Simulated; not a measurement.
Reactions of C4H8O3 (`COCCOC=O`).

Computed with an electronic-structure code on PBE0-D4/def2-TZVP structures; ΔE is electronic, products minus reactants. CCSD(T)/CBS adds triple-zeta CCSD(T) − MP2 to the extrapolated MP2 energy (def2 sets, frozen cores). This one scheme is used for every species. DFT in def2-TZVPP. Triplets are unrestricted, without spin–orbit coupling. def2 core potentials past Kr. For I outer-core shells are correlated without core-valence functions, which leaves a few kJ/mol of doubt a bond. Each species was taken in one conformer, which may not be the lowest.

```tsv
reaction	ωB97M-V (kJ/mol)	PBE0-D4 (kJ/mol)	r2SCAN-D4 (kJ/mol)	B2PLYP (kJ/mol)
`COCCOC=O` → `COC(=O)CCO`	-73	-74	-72	-70
`COCCOC=O` + H–F → `O=COCF` + dimethyl ether	37	40	35	31
`COCCOC=O` + `BC` → `BCC=O` + `COCCO`	49	48	55	48
`COCCOC=O` → `COCOC=O` + `[CH2]` (triplet)	424	419	398	410
`COCCOC=O` → `CCOC(=O)OC`	-90	-91	-93	-88
`COCCOC=O` + HI → `O=COCI` + dimethyl ether	32	28	27	23
`COCCOC=O` + `COCCO` → `COCCOCCOC` + `O=CO`	17	18	19	19
`COCCOC=O` + H₂ → `CCOC=O` + CH₃OH	-90	-92	-88	-97
`COCCOC=O` + CH₃OH → `COCCOC` + `O=CO`	-5	-5	-3	-6
`COCCOC=O` → `COCOC(C)=O`	-47	-47	-49	-46
```

Give the CCSD(T)/CBS values in the same order. (An estimate is asked.)

The calculation gave: -74, 48, 43, 422, -86, 25, 18, -94, -2, -45 kJ/mol.

Largest T1 diagnostic: 0.016, for `O=CO`.

Wall times of runs on species here: PBE0-D4/def2-TZVP vibrational analysis (12 runs), 0.15 s to 3.2 min each. They ran on 2 to 4 threads of various AMD EPYC and Arm Neoverse processors (where recorded), plus one NVIDIA H100 GPU for one of the runs. Some shared hosts and GPUs; development build.
